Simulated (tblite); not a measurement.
C6H13BOSi.
Bonds: C1–C2, C2–C3, C2–C4, C4–C5, C5–C6 (double), C6–B7, B7–O8, O8–Si9, C5–Si9. Hydrogens: H10, H11, H12 on C1; H13 on C2; H14, H15, H16 on C3; H17, H18 on C4; H19 on C6; H20 on B7; H21, H22 on Si9.

Computed with GFN2-xTB (tblite), gas phase: L-BFGS steps from a force-field or distance-geometry start until the largest atomic force falls under 0.01 eV/Å.

Step 25: E = -723.0557 eV
```
atom  x, y, z in Å  |  force x, y, z in eV/Å
C1     -2.7512   -0.6079    0.5293    0.022  -0.001  -0.004
C2     -1.4543    0.0737    0.0908   -0.052   0.006  -0.015
C3     -1.3719    0.1319   -1.4315    0.019  -0.007   0.018
C4     -0.2494   -0.6852    0.6715   -0.050   0.008   0.008
C5      1.0699   -0.0231    0.4145    0.002   0.012  -0.013
C6      1.4730    1.1303    0.9818    0.010   0.054   0.001
B7      2.9179    1.5361    0.5458   -0.032   0.035   0.023
O8      3.4475    0.6541   -0.3338    0.005  -0.010   0.019
Si9     2.4840   -0.6385   -0.6913    0.023   0.000  -0.021
H10    -2.7835   -1.6318    0.1602   -0.003   0.021  -0.006
H11    -2.8255   -0.6359    1.6149   -0.003   0.016  -0.020
H12    -3.6183   -0.0763    0.1406    0.046  -0.004   0.005
H13    -1.4482    1.0964    0.4814    0.030   0.010   0.008
H14    -1.3402   -0.8747   -1.8443   -0.006   0.010  -0.018
H15    -0.4738    0.6607   -1.7417    0.009   0.002  -0.014
H16    -2.2385    0.6470   -1.8420    0.021  -0.005   0.008
H17    -0.3925   -0.7633    1.7512   -0.008  -0.021   0.085
H18    -0.2517   -1.6933    0.2566    0.037  -0.072  -0.008
H19     0.8393    1.6799    1.6692   -0.012  -0.052  -0.001
H20     3.5461    2.4586    0.9032    0.000  -0.007  -0.036
H21     3.1805   -1.8246   -0.2012   -0.038   0.012  -0.008
H22     2.2305   -0.5947   -2.1261   -0.020  -0.007  -0.011
```

Step 26: E = -723.0565 eV
```
atom  x, y, z in Å  |  force x, y, z in eV/Å
C1     -2.7509   -0.6076    0.5287    0.013   0.006  -0.004
C2     -1.4544    0.0737    0.0906   -0.018  -0.004   0.005
C3     -1.3709    0.1315   -1.4319    0.016   0.000   0.030
C4     -0.2502   -0.6857    0.6725   -0.014  -0.008   0.016
C5      1.0703   -0.0254    0.4150   -0.007   0.038  -0.025
C6      1.4722    1.1291    0.9816    0.016   0.031   0.013
B7      2.9168    1.5350    0.5470   -0.031   0.047   0.001
O8      3.4501    0.6517   -0.3295   -0.006  -0.001   0.019
Si9     2.4848   -0.6374   -0.6924    0.003  -0.006  -0.009
H10    -2.7847   -1.6313    0.1595    0.002   0.019  -0.005
H11    -2.8270   -0.6349    1.6141    0.003   0.014  -0.016
H12    -3.6161   -0.0747    0.1390    0.025   0.000  -0.001
H13    -1.4460    1.0961    0.4829    0.019   0.002  -0.006
H14    -1.3402   -0.8756   -1.8446   -0.004   0.029  -0.014
H15    -0.4719    0.6605   -1.7403   -0.003  -0.008  -0.018
H16    -2.2376    0.6480   -1.8412    0.031  -0.012   0.002
H17    -0.3902   -0.7611    1.7536   -0.023  -0.027   0.056
H18    -0.2510   -1.6948    0.2585    0.025  -0.058   0.004
H19     0.8392    1.6762    1.6713   -0.017  -0.044  -0.003
H20     3.5397    2.4636    0.8959    0.012  -0.003  -0.023
H21     3.1767   -1.8253   -0.2044   -0.022  -0.012   0.000
H22     2.2310   -0.5923   -2.1265   -0.020   0.000  -0.021
```

**Question.** Estimate the geometry and energy of step 27. (The exact step hangs on the optimiser's Hessian estimate; all steps are aligned on step 26, rigid shifts and turns removed.)

**Answer.** E = -723.0571 eV, largest force 0.051 eV/Å
```
atom  x, y, z in Å  |  force x, y, z in eV/Å
C1     -2.7505   -0.6073    0.5282    0.002   0.009  -0.003
C2     -1.4546    0.0736    0.0906    0.022  -0.011   0.021
C3     -1.3700    0.1313   -1.4317    0.012   0.004   0.026
C4     -0.2510   -0.6863    0.6736    0.020  -0.023   0.023
C5      1.0703   -0.0261    0.4151   -0.017   0.040  -0.026
C6      1.4719    1.1286    0.9818    0.005   0.001   0.011
B7      2.9156    1.5349    0.5478   -0.021   0.042  -0.020
O8      3.4516    0.6499   -0.3260   -0.013   0.009   0.016
Si9     2.4853   -0.6367   -0.6934   -0.015  -0.003   0.000
H10    -2.7854   -1.6306    0.1588    0.006   0.011  -0.007
H11    -2.8280   -0.6340    1.6132    0.005   0.010  -0.006
H12    -3.6142   -0.0736    0.1379    0.002   0.008  -0.008
H13    -1.4441    1.0960    0.4837    0.010  -0.004  -0.013
H14    -1.3404   -0.8757   -1.8451   -0.001   0.032  -0.010
H15    -0.4706    0.6602   -1.7397   -0.005  -0.012  -0.017
H16    -2.2363    0.6485   -1.8406    0.030  -0.010  -0.002
H17    -0.3891   -0.7601    1.7561   -0.028  -0.029   0.018
H18    -0.2502   -1.6967    0.2600    0.015  -0.027   0.021
H19     0.8386    1.6729    1.6727   -0.022  -0.030   0.003
H20     3.5357    2.4671    0.8902    0.020   0.006  -0.011
H21     3.1738   -1.8259   -0.2066   -0.012  -0.028   0.005
H22     2.2312   -0.5906   -2.1273   -0.018   0.005  -0.022
```

The energy changes by -0.0006 eV. The first-order estimate −F·Δx gives -0.0008 eV and the mean of the old and new forces, exact on a quadratic surface, -0.0006 eV. The step makes an angle of 67° with the force vector and moves no atom by more than 0.008 Å.

What follows is the cost of the whole relaxation. On Arm Neoverse V1, one thread, shared host with 32 logical CPUs at a one-minute load of 7.8, this took 0.62 s.
